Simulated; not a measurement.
Results of a calculation; reference values are marked as such.
Bk IV, 94 electrons, occupied as [Hg] 5f8 6p5.75 6d0.25 (fractional occupations, a model configuration). Code: a radial shooting solver on a logarithmic mesh with Libxc functionals. Model: Dirac Kohn-Sham, PBE, spin-unpolarised, spherical densities, point nucleus; open shells fill j = l - 1/2 first.

Spin-orbit splittings of the eigenvalues, e(l+1/2) - e(l-1/2), with zeta = 2 splitting/(2l+1) and mean radii in bohr:

| shell | occ. | splitting (eV) | zeta (eV) | <r> j=l-1/2 | <r> j=l+1/2 |
|---|---|---|---|---|---|
| 2p | 6 | 5003 | 3335 | 0.04175 | 0.05270 |
| 3p | 6 | ? | ? | 0.1270 | 0.1467 |
| 3d | 10 | 229.3 | 91.72 | 0.1261 | 0.1317 |
| 4p | 6 | 312.8 | 208.6 | 0.2909 | 0.3288 |
| 4d | 10 | 56.33 | 22.53 | 0.3234 | 0.3344 |
| 4f | 14 | 15.33 | 4.379 | 0.3190 | 0.3243 |
| 5p | 6 | 78.68 | 52.45 | 0.6218 | 0.7019 |
| 5d | 10 | 11.72 | 4.687 | 0.7732 | 0.8008 |
| 5f | 8 | 1.572 | 0.4492 | 1.148 | 1.180 |
| 6p | 5.75 | 13.04 | 8.692 | 1.457 | 1.689 |
| 6d | 0.25 | 1.035 | 0.4140 | 2.325 | 2.419 |

Estimate the 3p splitting.

Answer. 1169 eV (zeta = 779.2 eV).

Timing: the run behind this needed 0.32 s of wall time on one thread of Arm Neoverse N1. The host was shared with other jobs, which can slow a run.
